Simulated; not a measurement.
# Abstraction of Cl: GeH2Cl2 + GaHCl → GeH2Cl + GaHCl2

Species: GeH2Cl2 (dichlorogermane) `[Cl][GeH2][Cl]`, singlet; GaHCl `[Cl][GaH]`, doublet; GeH2Cl `[Cl][GeH2]`, doublet; GaHCl2 `[Cl][GaH][Cl]`, singlet. A radical takes Cl: the energy is the difference in strength between the Ge–Cl bond broken and the Ga–Cl bond made.

Shapes, held fixed at every level: PBE0-D4/def2-TZVP. Programs: an electronic-structure code. The zero-point and thermal change to 298 K, harmonic and unscaled (PBE0-D4/def2-TZVP), is -0.3 kJ/mol.

```
              level                   kind  ΔH(298 K) (kJ/mol)  less CCSD(T)/def2-TZVPP core time (sum over the molecules)
     MP2/def2-TZVPP    perturbation theory               -27.5                     +0.4                                  –
      HF/def2-TZVPP           Hartree–Fock               -28.3                     -0.4                                  –
   SPW92/def2-TZVPP                    LDA               -23.2                     +4.7                              9.9 s
B3LYP-D4/def2-TZVPP          global hybrid               -23.0                     +4.9                               31 s
BHLYP-D4/def2-TZVPP          global hybrid               -25.8                     +2.1                               25 s
 PBE0-D4/def2-TZVPP          global hybrid               -24.2                     +3.7                               25 s
 CCSD(T)/def2-TZVPP  coupled cluster or CI               -27.9                      0.0                            1.9 min
```

The highest level, CCSD(T)/def2-TZVPP, gives ΔH(298 K) = -27.9 kJ/mol; the levels span -28.3 to -23.0. The column of differences is taken from that level and isn't an error. No measured value is set beside it here. Open shells run unrestricted. Relativity is left out for Ga, Ge. Outer-core shells of Ga, Ge are correlated, in sets that cover them unevenly. Core time is wall time times threads, on shared x86 and Arm servers, and rough.

Timing: 24 timed runs behind this (inputs of 3 to 5 atoms) took 0.96 to 53 s of wall time each (median 3.9 s), on 2 threads (processor not recorded). Among them: BHLYP-D4/def2-TZVPP single point (4 runs), 2.3 to 4 s each; PBE0-D4/def2-TZVPP single point (4 runs), 2.1 to 3.8 s each; B3LYP-D4/def2-TZVPP single point (4 runs), 2.9 to 4.9 s each; CCSD(T)/def2-TZVPP single point (4 runs), 11 to 19 s each; PBE0-D4/def2-TZVP vibrational analysis (4 runs), 29 to 53 s each. This isn't a like-for-like benchmark. The program was a development build.
